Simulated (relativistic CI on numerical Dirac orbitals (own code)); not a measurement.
## Sensitivity of the levels of Pa42+ to α and to the nuclear radius

Method of calculation: Dirac-Coulomb-Breit CI, KLI orbitals optimised for each configuration, derivatives by finite differences, unscaled Slater integrals, QED left out (own radial code, finite nucleus).

Configurations in the expansion (outside the closed core [Ar] 3d10 4p6 4d10): 4s²4f³, 4s²4f²5s, 4s²4f²5p, 4s²4f5s², 4s4f⁴, 4s²4f5s5p, 4s²4f²5d, 4s²4f5p². Levels of other configurations are missing.

With x = (α/α₀)² − 1 an excitation energy changes as ω = ω₀ + qx; K = 2q/ω₀ is the relative enhancement. Terms are leading LS components, so labels can repeat. The field-shift factor is F = δν/δ⟨r²⟩ for the transition from the lowest level.

Lowest level 4s²4f³ ⁴I°9/2.

```tsv
Level	ω₀ (cm⁻¹)	q (cm⁻¹)	F (GHz/fm²)
4s²4f³ ²D°3/2	61857	2366	1.36
4s²4f³ ⁴I°11/2	93572	99580	9.54
4s²4f³ ⁴G°5/2	97734	9927	2.71
4s²4f³ ²G°9/2	127666	94720	9.85
4s²4f³ ⁴I°13/2	141194	112500	11.6
4s²4f³ ⁴F°5/2	149922	99770	10.6
4s²4f³ ⁴S°3/2	151266	101100	10.7
4s²4f³ ²G°7/2	152319	99630	10.7
4s²4f³ ²K°15/2	170763	110700	12.1
4s²4f³ ⁴G°7/2	177767	107100	11.8
4s²4f³ ²H°11/2	198840	105700	12.2
4s²4f³ ⁴D°1/2	199058	100800	11.7
4s²4f³ ⁴D°3/2	200972	99970	11.7
```

At this charge energies of transitions that change n are usually good to better than 1 %, and those within a shell (Δn = 0) to a few per cent.

(1) Which transition from the lowest level has the largest |K|?

Results:

(1) 4s²4f³ ⁴I°11/2 at 93572 cm⁻¹, K = 2.13.
